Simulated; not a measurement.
The astatine ion At4+, configuration [Hg] 6p0.5 7p0.5 (fractional occupations, a model configuration). Calculated with a radial shooting solver on a logarithmic mesh with Libxc functionals: scalar-relativistic Kohn-Sham, BLYP, spin-polarised, spherical densities, point nucleus; open shells are filled with parallel spins first (spin-orbit coupling, left out, can overturn this in heavy ions).

Local quantities along the radius. ELF = 1/(1 + alpha^2) is the electron localisation function; alpha = (tau - tau_W)/tau_unif compares the Pauli kinetic energy density with that of the uniform gas (summed over spins); s = |grad rho|/(2 (3 pi^2)^(1/3) rho^(4/3)) is the reduced gradient; 4 pi r^2 rho is in e/bohr. tau is taken from the large components.

r (bohr)	ELF	alpha	s	4 pi r^2 rho
0.000815	1.000	0.02054	1.034	11.14
0.001113	0.999	0.02266	0.8778	17.25
0.001533	0.999	0.02603	0.7635	26.49
0.002112	0.999	0.03145	0.6864	39.57
0.002885	0.998	0.04028	0.6413	56.44
0.003973	0.997	0.05648	0.6226	77.22
0.005471	0.992	0.08838	0.6307	98.61
0.007474	0.976	0.1560	0.6637	114.7
0.01029	0.905	0.3237	0.7146	120.0
0.01417	0.651	0.7321	0.7330	113.1
0.01952	0.360	1.333	0.5902	106.0
0.02667	0.400	1.224	0.3407	118.1
0.03672	0.667	0.7068	0.2916	149.6
0.05057	0.727	0.6131	0.4100	162.0
0.06909	0.462	1.079	0.4671	137.5
0.09515	0.399	1.228	0.2428	132.3
0.131	0.692	0.6668	0.2743	154.1
0.179	0.542	0.9184	0.4744	119.1
0.2465	0.326	1.437	0.2223	89.71
0.3395	0.699	0.6559	0.2450	105.7
0.4638	0.576	0.8588	0.5182	69.33
0.6387	0.324	1.446	0.4396	34.25
0.8796	0.652	0.7309	0.3999	26.64
1.202	0.568	0.8713	0.6652	14.85
1.655	0.388	1.256	0.9717	5.562
2.279	0.319	1.460	1.695	1.539
3.113	0.012	8.950	2.292	0.3053
4.287	0.166	2.241	1.275	0.1945
5.904	0.148	2.396	4.356	0.06154
8.066	0.006	12.96	17.91	0.003439

On this mesh the ELF has minima near r = 0.023, 0.081, 0.21, 0.64, 3.1 bohr, which separate the shells, and maxima near 0.043 (0.74), 0.15 (0.70), 0.40 (0.71), 1.0 (0.66), 5.0 (0.25).

Self-consistent cycle (total energy in hartree, residual of the potential): 1: -22828.09572, 3e+01; 2: -22857.58464, 1e+01; 3: -22865.30272, 1e+00; 4: -22865.10979, 1e+00; 5: -22865.18905, 3e-02; 6: -22865.19660, 1e-02; 7: -22865.19663, 7e-03; 8: -22865.19668, 2e-03; 9: -22865.19669, 5e-05; 10: -22865.19669, 3e-05; 11: -22865.19669, 1e-05; 12: -22865.19669, 2e-06; 13: -22865.19669, 4e-08; 14: -22865.19669, 6e-09.

Timing: the calculation behind this took 0.34 s of wall time on one thread of Arm Neoverse V2. The host was shared, so the time is rough.
